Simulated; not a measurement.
Reactions of `[F][Cd][O][SiH3]`.

Computed with an electronic-structure code on PBE0-D4/def2-TZVP structures; ΔE is electronic, products minus reactants. CCSD(T)/CBS adds triple-zeta CCSD(T) − MP2 to the extrapolated MP2 energy (def2 sets, frozen cores). This one scheme is used for every species. Functionals use def2-TZVPP. B3LYP here is the variant with VWN-RPA as its local correlation; programs differ in this. def2 core potentials past Kr. For Br, Cd, Ga, Ge, Sc outer-core shells are correlated without core-valence functions, which leaves a few kJ/mol of doubt a bond. Scalar relativity is left out up to krypton. Each species was taken in one conformer, which may not be the lowest.

```csv
reaction,B3LYP-D4 (eV)
`[F][Cd][O][SiH3]` + `CO[SiH3]` → `C[O][Cd][F]` + disiloxane,0.07
`[F][Cd][O][SiH3]` + `N[SiH](F)Br` → `F[SiH](Br)N[SiH3]` + `[OH][Cd][F]`,0.52
`[F][Cd][O][SiH3]` + CH₃NH₂ → `CN[SiH3]` + `[OH][Cd][F]`,0.60
`[F][Cd][O][SiH3]` + `N[Si]Br` → `[SiH3][O][Cd][Br]` + `N[Si]F`,-1.48
`[F][Cd][O][SiH3]` + `CO[Si](C)(O)Br` → `CO[Si](O)([SiH3])Br` + `C[O][Cd][F]`,2.23
`[F][Cd][O][SiH3]` + `OC[SiH2]Cl` → `[SiH3][O][Cd][Cl]` + `OC[SiH2]F`,-1.22
`[F][Cd][O][SiH3]` + `C[O][Sc]([OH])[Cl]` → `C[O][Sc]([Cl])[O][SiH3]` + `[OH][Cd][F]`,-0.08
`[F][Cd][O][SiH3]` + `NC1(O)C=N1` → `[OH][Cd][O][SiH3]` + `NC1(F)C=N1`,0.27
`[F][Cd][O][SiH3]` + `[CH3][Ga]([NH2])[Cl]` → `[CH3][Cd][F]` + `[NH2][Ga]([Cl])[O][SiH3]`,-0.54
`[F][Cd][O][SiH3]` + `[CH3][Ge]([OH])([OH])[OH]` → `[OH][Ge]([OH])([OH])[SiH3]` + `C[O][Cd][F]`,1.93
```

(1) Give the CCSD(T)/CBS values in the same order. (Best estimate.)

Largest T1 diagnostic: 0.018, for `C[O][Cd][F]`.

Answers

(1) The calculation gave: 0.12, 0.51, 0.62, -1.55, 2.39, -1.26, -0.09, 0.29, -0.48, 2.13 eV.

Wall times of runs on species here (4 to 13 atoms): PBE0-D4/def2-TZVPP single point (27 runs), 0.9 to 13 s each on 2 to 4 threads, plus one NVIDIA H100 GPU for 3 of the runs; PBE0-D4/def2-TZVP vibrational analysis (23 runs), 21 s to 3.3 min each on 2 to 4 threads, plus one NVIDIA H100 GPU for 2 of the runs. They ran on various AMD EPYC, Arm Neoverse and Intel Xeon processors (where recorded). Some hosts and some GPUs were shared with other jobs. The program was a development build.
